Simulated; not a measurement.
**Molecular dynamics, step by step**

C2H4IN (SMILES C#N.CI), singlet, PBE-D4/STO-3G. Settings (timestep in fs, temperature in K; T counts 18 degrees of freedom):

```yaml
hamiltonian: {xc: pbe, dispersion: d4}
md: {n_steps: 30, timestep: 0.5, temperature: 1500, ensemble: nve, seed: 309, initial_velocities: maxwell_boltzmann}
```

Start (the SMILES describes the start alone):

```xyz
8
angstrom
C -0.1020 -0.0027 -2.2954
N 0.9628 -0.3497 -2.0520
H -1.0967 0.3217 -2.5133
C 0.2634 -0.0627 1.4193
I -1.7228 0.5694 0.9783
H 0.7428 0.7402 1.9703
H 0.1894 -0.9642 2.0193
H 0.7629 -0.2519 0.4734
```

| step | time (fs) | potential energy less the start (meV) | kinetic energy (meV) | T (K) |
| --- | --- | --- | --- | --- |
| 0 | 0.00 | 0.0 | 1163.3 | 1500 |
| 2 | 1.00 | 259.0 | 909.1 | 1172 |
| 4 | 2.00 | 418.6 | 753.2 | 971 |
| 6 | 3.00 | 303.2 | 861.8 | 1111 |
| 8 | 4.00 | 248.1 | 914.9 | 1180 |
| 10 | 5.00 | 412.7 | 754.0 | 972 |
| 12 | 6.00 | 621.3 | 548.2 | 707 |
| 14 | 7.00 | 705.8 | 464.1 | 598 |
| 16 | 8.00 | 635.4 | 533.3 | 688 |
| 18 | 9.00 | 492.1 | 674.5 | 870 |
| 20 | 10.00 | 392.5 | 773.1 | 997 |
| 22 | 11.00 | 375.9 | 791.6 | 1021 |
| 24 | 12.00 | 323.0 | 846.2 | 1091 |
| 26 | 13.00 | 161.0 | 1003.9 | 1294 |
| 28 | 14.00 | 112.7 | 1049.4 | 1353 |
| 30 | 15.00 | 324.2 | 841.4 | 1085 |

Step 6, positions (Å) and forces (eV/Å):

```json
{"atom": "C1", "x": "-0.103", "y": "0.005", "z": "-2.295", "Fx": "-1.304", "Fy": "0.454", "Fz": "-0.313"}
{"atom": "N2", "x": "0.975", "y": "-0.362", "z": "-2.044", "Fx": "4.742", "Fy": "-1.685", "Fz": "1.030"}
{"atom": "H3", "x": "-1.049", "y": "0.366", "z": "-2.425", "Fx": "-3.489", "Fy": "1.248", "Fz": "-0.652"}
{"atom": "C4", "x": "0.270", "y": "-0.074", "z": "1.419", "Fx": "-0.764", "Fy": "0.822", "Fz": "-2.067"}
{"atom": "I5", "x": "-1.725", "y": "0.570", "z": "0.980", "Fx": "-0.911", "Fy": "-0.152", "Fz": "0.043"}
{"atom": "H6", "x": "0.688", "y": "0.885", "z": "1.766", "Fx": "0.841", "Fy": "-0.897", "Fz": "1.110"}
{"atom": "H7", "x": "0.293", "y": "-1.052", "z": "1.919", "Fx": "0.275", "Fy": "0.421", "Fz": "0.997"}
{"atom": "H8", "x": "0.656", "y": "-0.227", "z": "0.402", "Fx": "0.609", "Fy": "-0.212", "Fz": "-0.149"}
```

Step 18, positions (Å) and forces (eV/Å):

| atom | x | y | z | Fx | Fy | Fz |
| --- | --- | --- | --- | --- | --- | --- |
| C1 | -0.137 | 0.034 | -2.294 | 4.488 | -1.320 | 1.759 |
| N2 | 1.043 | -0.402 | -2.018 | -6.464 | 2.301 | -1.609 |
| H3 | -1.199 | 0.511 | -2.346 | 1.923 | -0.965 | -0.083 |
| C4 | 0.277 | -0.079 | 1.370 | -0.165 | 0.211 | -2.129 |
| I5 | -1.730 | 0.571 | 0.982 | -0.677 | -0.376 | 0.507 |
| H6 | 0.761 | 0.857 | 1.634 | 0.826 | 0.000 | 1.100 |
| H7 | 0.526 | -1.012 | 1.917 | -0.583 | 0.577 | 0.541 |
| H8 | 0.579 | -0.234 | 0.322 | 0.651 | -0.428 | -0.086 |

Step 28, positions (Å) and forces (eV/Å):

| atom | x | y | z | Fx | Fy | Fz |
| --- | --- | --- | --- | --- | --- | --- |
| C1 | -0.083 | 0.032 | -2.263 | -0.430 | 0.368 | 0.267 |
| N2 | 1.008 | -0.403 | -2.020 | 0.811 | -0.436 | 0.012 |
| H3 | -1.065 | 0.495 | -2.309 | -0.437 | 0.082 | -0.270 |
| C4 | 0.284 | -0.071 | 1.286 | 2.438 | 0.879 | 1.076 |
| I5 | -1.736 | 0.571 | 0.986 | 0.246 | -0.222 | 0.452 |
| H6 | 0.975 | 0.718 | 1.749 | -1.232 | 0.225 | -1.338 |
| H7 | 0.579 | -0.833 | 2.050 | -1.556 | -0.803 | -0.672 |
| H8 | 0.670 | -0.339 | 0.276 | 0.161 | -0.095 | 0.472 |

Last step (30):

```xyz
8
angstrom
C -0.0607 0.0280 -2.2539
N 0.9956 -0.4010 -2.0217
H -1.0885 0.5124 -2.3106
C 0.2886 -0.0667 1.2693
I -1.7372 0.5711 0.9866
H 1.0052 0.7077 1.7573
H 0.5539 -0.8232 2.0759
H 0.7031 -0.3687 0.2603
```

Hardware: 4 CPU threads of an Arm Neoverse V2, shared host. Wall time about 16 s.
